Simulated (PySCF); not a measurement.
Geometries of 3 isomers of C3H7ClSi2, from PySCF 2.14.0, PBE0-D3(BJ)/def2-SVP geometry optimisation, gas phase. One conformer each, no zero-point energy, no frequencies.

Question: Which is lowest in electronic energy at this level?
A.
```xyz
13
angstrom
Cl     2.579   -0.859   -0.205
C      1.107   -0.125    0.369
C     -0.070   -0.764    0.244
C     -1.378   -0.195    0.715
Si    -1.146    1.545    1.487
Si     1.167    1.584    1.166
H     -0.086   -1.757   -0.226
H     -2.091   -0.147   -0.127
H     -1.842   -0.877    1.449
H     -1.907    2.586    0.731
H     -1.586    1.574    2.915
H      2.015    1.578    2.396
H      1.704    2.605    0.218
```
B.
```xyz
13
angstrom
C      3.189   -0.191   -0.003
C      1.875   -0.795    0.105
C      0.772   -1.308    0.194
Si    -0.909   -1.993    0.309
Si    -2.461   -0.388   -0.385
Cl    -1.099   -3.625   -0.968
H      3.957   -0.832    0.457
H      3.213    0.786    0.503
H      3.461   -0.033   -1.058
H     -1.157   -2.483    1.695
H     -2.395    0.808    0.511
H     -2.130    0.023   -1.783
H     -3.844   -0.952   -0.349
```
C.
```xyz
13
angstrom
Si    -2.259    0.470   -1.138
C     -1.097   -0.992   -0.931
C      0.195   -0.875   -1.104
C      1.487   -0.700   -1.240
Si     2.630   -0.217    0.170
Cl     2.261   -0.912   -2.800
H     -3.267    0.170   -2.200
H     -2.989    0.718    0.143
H     -1.461    1.671   -1.511
H     -1.505   -1.977   -0.662
H      1.813   -0.063    1.409
H      3.662   -1.277    0.357
H      3.308    1.069   -0.168
```

Answer: B. That is `C(C)#C[Si@H](Cl)[SiH3]`, 3.7 kcal/mol below the next.

| SMILES | atoms numbered as above | E (Eh) | relative (kcal/mol) | relative (kJ/mol) | dipole (D) |
| --- | --- | --- | --- | --- | --- |
| CC#C[Si@@H]([SiH3])Cl | [CH3:1][C:2]#[C:3][Si@@H:4]([SiH3:5])[Cl:6] | -1156.76705 | 0.0 | 0.0 | 2.80 |
| ClC1=CC[SiH2][SiH2]1 | [Cl:1][C:2]1=[CH:3][CH2:4][SiH2:5][SiH2:6]1 | -1156.76107 | 3.7 | 15.7 | 1.88 |
| [SiH3]C=C=C([SiH3])Cl | [SiH3:1][CH:2]=[C:3]=[C:4]([SiH3:5])[Cl:6] | -1156.69977 | 42.2 | 176.6 | 1.49 |

As drawn, the lowest has a C≡C bond and an Si–Si bond, which the highest lacks; the highest has cumulated double bonds and a C=C bond outside aromatic rings, which the lowest lacks.

Time and hardware: 3 timed runs behind this (PBE0-D3(BJ)/def2-SVP geometry optimisation; inputs of 13 atoms) took 24 to 45 s of wall time each, on one thread of various Arm Neoverse and Intel Xeon processors. The hosts were shared with other jobs.
